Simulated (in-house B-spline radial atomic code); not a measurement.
How numerical settings move a run on Fl, [Rn] 5f14 6d10 7s2 7p2. Computed with a B-spline radial code for spherical atoms: Dirac-Hartree-Fock, average of configuration, Fermi nucleus of rms radius 6.10357 fm.

Command:
```bash
python run_scf.py task.json out
```
Settings of the sound reference run:
```
Z                114
electrons        114
configuration    [Rn] 5f14 6d10 7s2 7p2
hamiltonian      dirac
method           hf
spin_polarised   False
nucleus          fermi
rms_radius       6.103573
mass_number      290
atomic_mass      290.1919
speed_of_light   137.036
knot_spacing     0.22
spline_order     8
gauss_points     12
box_radius       50
max_iterations   70
damping          0.5
damped_steps     3
diis_vectors     10
tolerance        1e-08
start            Thomas-Fermi
```

Run time, properties included: 5.5 s on 1 thread of Intel(R) Xeon(R) Platinum 8259CL CPU @ 2.50GHz, on a shared host.

It converges in 11 iterations to -49715.869176 hartree, with 7p3/2 at -5.01421 eV. The other runs change the listed settings, some to values that make no sense; their results aren't properties of the atom or ion. Radii are in bohr (the nuclear one in fm), a minus after a letter asks for a j subshell, and «unchanged» means within 1e-8 hartree. The run stops when the residual is below 10 × tolerance × max(1, Z/10), or a noise floor if that is larger, and the energy moves by less than 1e-8 × √|E| hartree; so very loose and very tight tolerances often act alike.

| changed settings | outcome |
| --- | --- |
| electrons = 115, configuration = [Rn] 5f14 6d10 7s2 7p2 1f1, max_iterations = 50 | stopped with error: there is no 1f shell |
| knot_spacing = 0.4 | converged in 11 iterations, energy +1.34e-01 hartree from the reference, 7p3/2 level +3.5e-04 eV |
| box_radius = 7.5 | converged in 10 iterations, energy +1.76e-02 hartree from the reference, 7p3/2 level +5.1e-01 eV (the program warns: 7p3/2 reaches the box edge; 6d3/2 reaches the box edge) |
| electrons = 115, configuration = [Rn] 5f14 6d10 7s2 7p2 8s-1, max_iterations = 50 | stopped with error: j subshells need the Dirac Hamiltonian and l > 0 |
| box_radius = 10 | converged in 11 iterations, energy +1.96e-03 hartree from the reference, 7p3/2 level +7.8e-02 eV (the program warns: 7p3/2 reaches the box edge; 7s1/2 reaches the box edge) |
| knot_spacing = 0.15 | converged in 10 iterations, energy -1.25e-06 hartree from the reference, 7p3/2 level -2.5e-06 eV |
| spline_order = 6, max_iterations = 12, damping = 0.95, start = bare nucleus | not converged after 12 iterations, last residual 9.0e-04, last energy +9.23e-05 hartree from the reference |
| box_radius = 15 | converged in 11 iterations, energy +1.81e-05 hartree from the reference, 7p3/2 level +1.2e-03 eV (the program warns: 7p3/2 reaches the box edge; 7p1/2 reaches the box edge) |
| speed_of_light = 102.6263 | converged in 11 iterations to -46558.7980 hartree, a different physical problem |
| knot_spacing = 0.1, max_iterations = 3, damping = 0.2, damped_steps = 1 | not converged after 3 iterations, last residual 8.1e-02, last energy +4.92e-01 hartree from the reference |
| max_iterations = 60, damping = 0.8, start = bare nucleus | converged in 15 iterations, energy unchanged, 7p3/2 level +5.7e-06 eV |
| knot_spacing = 1.4 | converged in 10 iterations, energy +2.90e+03 hartree from the reference, 7p3/2 level -3.8e+00 eV (the program warns: 4s1/2 reaches the box edge; 4p1/2 reaches the box edge) |
| knot_spacing = 0.55 | converged in 11 iterations, energy +1.64e+01 hartree from the reference, 7p3/2 level -3.6e-02 eV |
| diis_vectors = 0 | converged in 21 iterations, energy unchanged, 7p3/2 level +2.8e-06 eV |
| knot_spacing = 0.1 | converged in 10 iterations, energy +1.48e-06 hartree from the reference, 7p3/2 level -2.6e-06 eV |
| knot_spacing = 0.3 | converged in 11 iterations, energy +6.49e-04 hartree from the reference, 7p3/2 level -9.8e-06 eV |
| box_radius = 5 | converged in 10 iterations, energy +2.00e-01 hartree from the reference, 7p3/2 level +4.0e+00 eV (the program warns: 7p3/2 reaches the box edge; 6p3/2 reaches the box edge) |
| box_radius = 2 | converged in 10 iterations, energy +2.75e+01 hartree from the reference, 7p3/2 level +1.8e+02 eV (the program warns: 7p3/2 has a positive eigenvalue: unbound, held by the box; 6d3/2 has a positive eigenvalue: unbound, held by the box) |

(1) What happens with gauss_points = 6, box_radius = 25, max_iterations = 75, start = bare nucleus?

(2) What happens with diis_vectors = 2?

(3) What happens with diis_vectors = 1?

(4) What happens with knot_spacing = 0.75?

Results:

(1) Converged in 14 iterations, energy +1.85e-06 hartree from the reference, 7p3/2 level -2.9e-06 eV.

(2) Converged in 12 iterations, energy unchanged, 7p3/2 level +1.3e-06 eV.

(3) Converged in 61 iterations, energy unchanged, 7p3/2 level +8.8e-06 eV.

(4) Converged in 10 iterations, energy +4.01e+02 hartree from the reference, 7p3/2 level -1.5e+00 eV.
